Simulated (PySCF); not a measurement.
An unknown is described by computed data only.

Formula: C5H9BO2.

- Couplings: largest of the computed one-bond spin–spin couplings (means over like bonds): 13C–1H +172.2 (×2), 13C–1H +169.3 (×2), 13C–1H +159.2, 13C–1H +152.4 (×4), 13C–11B +100.1, 13C–13C +33.3, 17O–13C +20.4 (×2), 13C–13C +17.9 Hz [B3LYP/pcJ-1, spin–dipole term left out for some pairs]
- Rotational structure: rotational constants A, B, C: 5.271, 1.337, 1.181 GHz [PBE0-D3(BJ)/def2-SVP]
- Dipole: 1.47 D [B3LYP/def2-SVPD]
- NMR, other nuclei: isotropic shieldings of nuclei other than C and H, by class: 63 (1 B), 209 (2 O) ppm [GIAO B3LYP/pcSseg-1]
- 13C NMR: chemical shifts (computed TMS as zero) by class: 69.5 (2 C), 6.2 (2 C), -6.8 (1 C) ppm [GIAO B3LYP/pcSseg-1]
- UV, strongest line: among the 10 lowest singlet transitions: S7 at 7.88 eV (157 nm, f = 0.257) [TDDFT B3LYP/def2-SVPD]
- 1H NMR: chemical shifts (computed TMS as zero) by class: 4.09 (4 H), 0.55 (2 H), 0.52 (2 H), -0.14 (1 H) ppm [GIAO B3LYP/pcSseg-1]

Electronic properties: PySCF, gas phase, density fitting. Levels stand in brackets. Geometry: PBE0-D3(BJ)/def2-SVP, one conformer, isolated molecule. NMR values are class means; diastereotopic atoms form classes of their own.

Q: Propose a structure and show how it fits.

A: Numbering: `[CH2:1]1[CH2:2][O:3][B:4]([CH:5]2[CH2:6][CH2:7]2)[O:8]1`. 5 carbons fall into 3 classes; from least to most shielded: ring sp3 carbon bound to oxygen [C1/C2] (69.5 ppm, 2 C), three-membered-ring carbon [C6/C7] (6.2 ppm, 2 C), ring sp3 carbon bound to boron [C5] (-6.8 ppm). Hydrogen classes from least to most shielded: 4 H on 2 like atoms (sp3 carbon bound to oxygen), C1/C2 (4.09 ppm), 2 H on 2 three-membered-ring carbons, C6/C7 (0.55 ppm), 2 H on 2 three-membered-ring carbons, C6/C7 (0.52 ppm), 1 H on an sp3 carbon bound to boron, C5 (-0.14 ppm). The other shieldings belong to: 63 ppm, three-coordinate boron [B4]; 209 ppm, boron-bound oxygen [O3/O8]. The couplings run between: +172.2 Hz, three-membered-ring carbon [C6] and its hydrogen (with 1 like pair); +169.3 Hz, three-membered-ring carbon [C6] and its hydrogen (with 1 like pair); +159.2 Hz, sp3 carbon bound to boron [C5] and its hydrogen; +152.4 Hz, sp3 carbon bound to oxygen [C1] and its hydrogen (with 3 like pairs); +100.1 Hz, sp3 carbon bound to boron [C5] and three-coordinate boron [B4]; +33.3 Hz, sp3 carbon bound to oxygen [C1] and sp3 carbon bound to oxygen [C2]; +20.4 Hz, boron-bound oxygen [O8] and sp3 carbon bound to oxygen [C1] (with 1 like pair); +17.9 Hz, three-membered-ring carbon [C6] and three-membered-ring carbon [C7]. By its constants the optimised geometry is an asymmetric top. Structure: `C1COB(C2CC2)O1`. Computed isomers that give other values at the same levels: `CB(C)[C@H]1COC1=O` (rotational constant A: 2.988 GHz; this holds for the one conformer computed); `C[C@@H]1C/C1=C\B(O)O` (13C chemical shifts (computed TMS as zero) by class: 158.9 (1 C), 119.5 (1 C), 20.2 (1 C), 11.3 (1 C), 9.4 (1 C) ppm); `OB(O)[C@@]12CC[C@@H]1C2` (13C chemical shifts (computed TMS as zero) by class: 25.5 (1 C), 25.2 (1 C), 24.9 (1 C), 24.5 (1 C), 12.0 (1 C) ppm). The assignments are read from this structure; whether some other isomer fits the data as well wasn't checked.

The values belong to the conformer `[CH2:1]1[CH2:2][O:3][B:4]([CH:5]2[CH2:6][CH2:7]2)[O:8]1`: O3–B4–C5–C6 -37°.

Wall times with 17 atoms in the input: B3LYP/pcSseg-1 NMR shielding (3 runs), 20 to 43 s each; B3LYP/pcJ-1 indirect spin-spin coupling, 2.6 min; PBE0-D3(BJ)/def2-SVP geometry optimisation (2 runs), 2.8 to 2.9 min each; TDDFT B3LYP/def2-SVPD, 9 min. They ran on one thread of Arm Neoverse N1 or Arm Neoverse V2 (where recorded). The times give a sense of scale, and aren't a controlled comparison. Some hosts were shared, so the times are rough.
